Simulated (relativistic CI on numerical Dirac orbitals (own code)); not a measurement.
Electric-dipole lines of Fr37+

Computed by Dirac-Coulomb-Breit CI, separate exchange-only KLI orbitals for each configuration, QED by a radiative potential, unscaled Slater integrals (own radial code, finite nucleus).

CI space (outside the closed core [Ar] 3d10): 4s2 4p6 4d10 4f4, 4s2 4p6 4d10 4f3 5s, 4s2 4p5 4d10 4f5, 4s2 4p6 4d10 4f2 5s2, 4s2 4p6 4d10 4f2 5s 5p, 4s2 4p6 4d10 4f3 5d, 4s 4p6 4d10 4f5, 4s2 4p6 4d10 4f2 5p2, 4s2 4p6 4d9 4f3 5s2, 4s2 4p6 4d10 4f3 6s. Levels of other configurations are missing.

```csv
λ vac (nm),Lower,Upper,A (s⁻¹),log gf,S velocity/length
2.3304,4s2 4p6 4d10 4f4 5I_4 [1],4s2 4p6 4d10 4f3 5d 5I°_5 [200],1.70e+10,-1.82,0.88
2.3419,4s2 4p6 4d10 4f4 5I_4 [1],4s2 4p6 4d10 4f3 5d 5H°_3 [195],7.52e+11,-0.36,0.89
2.3591,4s2 4p6 4d10 4f4 3F_2 [2],4s2 4p6 4d10 4f3 5d 3D°_1 [199],1.36e+12,-0.47,0.90
2.3607,4s2 4p6 4d10 4f4 5I_5 [3],4s2 4p6 4d10 4f3 5d 5I°_5 [200],6.95e+11,-0.19,0.90
2.3644,4s2 4p6 4d10 4f4 5I_4 [1],4s2 4p6 4d10 4f3 5d 3G°_3 [193],2.74e+11,-0.79,0.90
2.3648,4s2 4p6 4d10 4f4 5I_4 [1],4s2 4p6 4d10 4f3 5d 3H°_4 [192],1.05e+12,-0.10,0.90
2.3660,4s2 4p6 4d10 4f4 3F_2 [2],4s2 4p6 4d10 4f3 5d 3F°_2 [196],5.36e+11,-0.65,0.90
2.3667,4s2 4p6 4d10 4f4 5I_5 [3],4s2 4p6 4d10 4f3 5d 5K°_6 [197],1.77e+11,-0.72,0.91
2.3677,4s2 4p6 4d10 4f4 3F_2 [2],4s2 4p6 4d10 4f3 5d 5H°_3 [195],3.65e+10,-1.67,0.91
2.3742,4s2 4p6 4d10 4f4 5I_4 [1],4s2 4p6 4d10 4f3 5d 5K°_5 [191],2.23e+11,-0.68,0.91
2.3784,4s2 4p6 4d10 4f4 5I_4 [5],4s2 4p6 4d10 4f3 5d 5I°_5 [200],1.44e+11,-0.87,0.91
2.3817,4s2 4p6 4d10 4f4 5I_6 [4],4s2 4p6 4d10 4f3 5d 5L°_7 [198],5.68e+09,-2.14,0.91
2.3836,4s2 4p6 4d10 4f4 5I_6 [4],4s2 4p6 4d10 4f3 5d 5K°_6 [197],6.16e+09,-2.17,0.91
2.3888,4s2 4p6 4d10 4f4 3K_7 [7],4s2 4p6 4d10 4f3 5d 5L°_7 [198],2.75e+10,-1.45,0.92
2.3904,4s2 4p6 4d10 4f4 5I_4 [5],4s2 4p6 4d10 4f3 5d 5H°_3 [195],1.17e+10,-2.15,0.92
2.3907,4s2 4p6 4d10 4f4 3K_7 [7],4s2 4p6 4d10 4f3 5d 5K°_6 [197],4.28e+10,-1.32,0.92
2.3908,4s2 4p6 4d10 4f4 3F_2 [2],4s2 4p6 4d10 4f3 5d 3G°_3 [193],4.32e+11,-0.59,0.92
2.3934,4s2 4p6 4d10 4f4 3K_8 [9],4s2 4p6 4d10 4f3 5d 5L°_7 [198],4.81e+10,-1.21,0.92
2.4040,4s2 4p6 4d10 4f4 3G_5 [14],4s2 4p6 4d10 4f3 5d 5I°_5 [200],2.82e+10,-1.57,0.93
2.4062,4s2 4p6 4d10 4f4 3P_0 [13],4s2 4p6 4d10 4f3 5d 3D°_1 [199],6.36e+10,-1.78,0.93
2.4103,4s2 4p6 4d10 4f4 3G_5 [14],4s2 4p6 4d10 4f3 5d 5K°_6 [197],1.37e+10,-1.81,0.94
2.4139,4s2 4p6 4d10 4f4 5I_4 [5],4s2 4p6 4d10 4f3 5d 3G°_3 [193],1.12e+10,-2.16,0.94
2.4143,4s2 4p6 4d10 4f4 5I_4 [5],4s2 4p6 4d10 4f3 5d 3H°_4 [192],2.72e+10,-1.67,0.94
2.4231,4s2 4p6 4d10 4f4 5I_6 [4],4s2 4p6 4d10 4f3 5d 5K°_5 [191],6.20e+09,-2.22,0.95
2.4237,4s2 4p6 4d10 4f4 5F_3 [8],4s2 4p6 4d10 4f3 5d 3G°_3 [193],9.44e+09,-2.24,0.95
2.4241,4s2 4p6 4d10 4f4 5I_4 [5],4s2 4p6 4d10 4f3 5d 5K°_5 [191],7.93e+09,-2.11,0.95
2.4241,4s2 4p6 4d10 4f4 5F_3 [8],4s2 4p6 4d10 4f3 5d 3H°_4 [192],1.03e+10,-2.09,0.95
2.4256,4s2 4p6 4d10 4f4 5G_2 [10],4s2 4p6 4d10 4f3 5d 3G°_3 [193],1.76e+10,-1.96,0.95
2.4268,4s2 4p6 4d10 4f4 3M_8 [18],4s2 4p6 4d10 4f3 5d 5L°_7 [198],6.63e+09,-2.06,0.94
2.4327,4s2 4p6 4d10 4f4 5G_5 [24],4s2 4p6 4d10 4f3 5d 5I°_5 [200],1.14e+10,-1.95,0.95
```

Terms are leading LS components. Brackets give the number of a level in order of energy, since labels repeat. The list gives strong lines, with weight on those to low levels, among the lowest 200 of 2929 levels, so that lines to higher ones, which can be the strongest, are missing. Levels whose partners in the same complex of configurations lie outside the list can be far off, and so can their lines. Rates are taken at the computed energies, electric ones in the length gauge. A velocity-to-length ratio far from 1 marks an uncertain rate.

At this charge energies of transitions that change n are usually good to better than 1 %, and those within a shell (Δn = 0) to a few per cent. Terms inside the open d or f shell come out 10 to 20 % too wide with unscaled integrals.

LS names give the leading component of a level, which can be under half, so a name can repeat, a term be missing and a line seem to break the LS rules.

The calculation behind this took 2.3 s of wall time on one thread (processor not recorded).
